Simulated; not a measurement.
Reaction (ligand exchange at a Ga–O bond): `O[CH2][GaH][OH]` + HBr → `O[CH2][GaH][Br]` + H₂O

Calculated with an electronic-structure code (gas phase, PBE0-D4/def2-TZVP geometries, no zero-point term in ΔE). CCSD(T)/CBS is the MP2 limit (def2-TZVPP, def2-QZVPP) plus CCSD(T) − MP2 in def2-TZVPP, frozen cores. This one scheme is used for every species. Functionals use def2-TZVPP. For Br, Ga outer-core shells are correlated without core-valence functions, which leaves a few kJ/mol of doubt a bond. Scalar relativity is left out up to krypton. One conformer a species, not always the lowest.

| level | ΔE (kJ/mol) |
| --- | --- |
| B97M-V | -73.4 |
| HF/def2-QZVPP | -96.5 |

**Question.** What does CCSD(T)/CBS give? (Estimate.)

**Answer.** The program gave: -81.4 kJ/mol. The listed levels differ from it by 8.0, -15.1 kJ/mol.

Largest T1 diagnostic among the species: 0.014.

Leaving LDA and LC-ωPBE aside and taking each functional with its dispersion term where it has one, the values, not all of them listed here, spread over 20.6 kJ/mol, from BHLYP-D4 to BLYP-D4. LDA lies +5.8 kJ/mol from PBE without D4. From PBE to PBE0 (25 % exact exchange), in def2-TZVPP and without D4, ΔE moves by −10.8 kJ/mol.

CCSD(T)/CBS has its own doubt, a few kJ/mol and more with outer-core shells, so smaller differences from it don't rank the levels.

Wall-clock times of runs on species here (2 to 9 atoms): BLYP-D4/def2-TZVPP single point (4 runs), 0.2 to 2 s each; PBE0-D4/def2-TZVP vibrational analysis (4 runs), 0.8 s to 2.1 min each. They ran on 2 to 4 threads of various AMD EPYC and Arm Neoverse processors (where recorded). Some hosts were shared, and the program was a development build.
